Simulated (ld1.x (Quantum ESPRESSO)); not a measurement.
# Scattering properties, TM potential for Cm (Z = 96)

- Element: Cm
- Generator: ld1.x (Quantum ESPRESSO) 7.5
- Type: norm-conserving Troullier–Martins (Kleinman–Bylander form)
- Functional: PBEsol
- Relativity: fully relativistic
- Frozen core: [Rn]
- Valence charge: 10
- Reference configuration: 5f7 6d1 7s2 7p0
- Partial waves: 7p (bound, empty): rc 3.85 bohr; 6d (bound): rc 3.05 bohr; 5f (bound): rc 1.60 bohr; 7s (bound): rc 2.80 bohr
- Local potential: the s channel
- Core correction: a·sin(br)/r model core inside 1.50 bohr

Open shells are filled in proportion to 2j + 1 (rel_dist='average').

The phase is arctan(r·u′/u) with u = r·R(r), unwrapped; energies in Ry, scanned from -3 to 5 Ry. A pole is an energy at which the radial function vanishes at the test radius. The pseudo phase is shifted by a multiple of π to meet the all-electron one at the reference energy, and phase errors are pseudo minus all-electron; the curves can meet again beyond the range given. Levels narrower than the energy grid can be missing from the lists of poles.

**Question.** For each channel, where are the poles, and over which energies does the pseudopotential scatter like the atom?

**Answer.**

```
channel  radius (bohr)  reference energy (Ry)  poles, all-electron  poles, pseudo  unbroken range about the reference energy with phases within 0.05 rad  phase error 1 Ry above the reference energy (rad)
      s           4.18                  -0.34           0.23, 3.68     0.22, 2.48                                                              below 0.9                                             -0.020
   p1/2           4.18                  -0.12    -2.56, 0.82, 4.44     0.77, 3.62                                                            -2.6 to 1.4                                             -0.015
   p3/2           4.18                  -0.07          -1.69, 1.25     0.98, 3.98                                                            -1.6 to 0.7                                             -0.061
   d3/2           4.18                  -0.18           0.03, 2.55     0.03, 2.84                                                              below 0.8                                             +0.066
   d5/2           4.18                  -0.13           0.11, 2.68     0.12, 2.95                                                              below 0.9                                             +0.047
   f5/2           4.18                  -0.55    -0.54, 1.79, 4.89    -0.54, 2.30                                                              below 0.3                                             +0.085
   f7/2           4.18                  -0.44    -0.43, 1.81, 4.94    -0.43, 2.32                                                              below 0.4                                             +0.140
```

Phases in the f5/2 channel:

```
E (Ry)  all-electron  pseudo
 -3.00         1.439   1.439
 -2.76         1.434   1.434
 -2.52         1.429   1.429
 -2.28         1.422   1.422
 -2.04         1.415   1.415
 -1.80         1.406   1.407
 -1.56         1.396   1.397
 -1.32         1.384   1.385
 -1.08         1.368   1.369
 -0.84         1.347   1.348
 -0.60         1.280   1.282
 -0.36        -1.827  -1.823
 -0.12        -1.882  -1.874
  0.12        -1.962  -1.943
  0.36        -2.118  -2.065
  0.60        -2.539  -2.337
  0.84        -3.659  -3.087
  1.08        -4.321  -4.016
  1.32        -4.541  -4.381
  1.56        -4.647  -4.532
  1.80        -4.716  -4.615
  2.04        -4.773  -4.669
  2.28        -4.831  -4.709
  2.52        -4.909  -4.743
  2.76        -5.050  -4.775
  3.00        -5.467  -4.808
  3.24        -6.871  -4.846
  3.48        -7.480  -4.897
  3.72        -7.649  -4.976
  3.96        -7.727  -5.127
  4.20        -7.775  -5.538
  4.44        -7.808  -6.688
  4.68        -7.834  -7.358
  4.92        -7.857  -7.569
```

The calculation behind this needed 4 s on one thread (processor not recorded).
